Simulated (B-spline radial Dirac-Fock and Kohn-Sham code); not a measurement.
**Rn⁴¹⁺: scattering cross sections and density moments**

System: radon as Rn⁴¹⁺, [Kr] 4d9.

The run's input, task.json:

```json
{"items": [{
  "Z": 86,
  "q": 41,
  "cfg": [[1, 0, 2], [2, 0, 2], [2, 1, 6], [3, 0, 2], [3, 1, 6], [3, 2, 10], [4, 0, 2], [4, 1, 6], [4, 2, 9]],
  "A": 222,
  "rrms": 5.6915,
  "do": ["scatter"],
  "s": [0.0, 0.05, 0.1, 0.15, 0.2, 0.25, 0.3, 0.35, 0.4, 0.45, 0.5, 0.6, 0.7, 0.8, 0.9, 1.0, 1.1, 1.2, 1.4, 1.6, 1.8, 2.0, 2.5, 3.0, 3.5, 4.0, 5.0, 6.0],
  "pz": [0, 0.1, 0.2, 0.3, 0.4, 0.5, 0.6, 0.8, 1.0, 1.2, 1.4, 1.6, 1.8, 2.0, 2.5, 3.0, 4.0, 5.0, 7.0, 10.0, 15.0, 20.0, 30.0, 40.0, 60.0, 100.0],
  "hv_scatter": [1000, 2000, 5000, 8047.8, 17479.3, 30000, 500000, 1000000]
}]}
```

Run with: `python xray_run.py task.json out`

Model: configuration-average Dirac-Fock orbitals. Program: a radial B-spline solver.

```
Sum of ⟨r⟩                          : 9.203 bohr
Sum of ⟨r²⟩                         : 2.881 bohr²
Sum of ⟨1/r⟩                        : 633.40 per bohr
Langevin diamagnetic susceptibility : -2.28 × 10⁻⁶ cm³/mol
Lamb shielding (α²/3)Σ⟨1/r⟩         : 11240 ppm
```

Coherent scattering is the Thomson cross section weighted by f₀², without anomalous dispersion; incoherent scattering is Klein-Nishina weighted by S. The Lamb formula is the non-relativistic shielding expression. Electron correlation is left out. A dash stands where the photon energy is too low for the impulse approximation behind that column.

| hν (keV) | coherent (b) | incoherent (b) | incoherent per electron (b) |
| --- | --- | --- | --- |
| 1 | 1343 | – | – |
| 2 | 1331 | – | – |
| 5 | 1251 | – | – |
| 8.0478 | 1121 | – | – |
| 17.4793 | 694.5 | 5.933 | 0.132 |
| 30 | 393.3 | 9.960 | 0.221 |
| 500 | 4.013 | 12.40 | 0.276 |
| 1000 | 1.060 | 9.318 | 0.207 |

Incoherent scattering overtakes coherent scattering between 30 and 500 keV.

Values without a named source are computed, but for edge energies of neutral atoms, which are taken from tables.
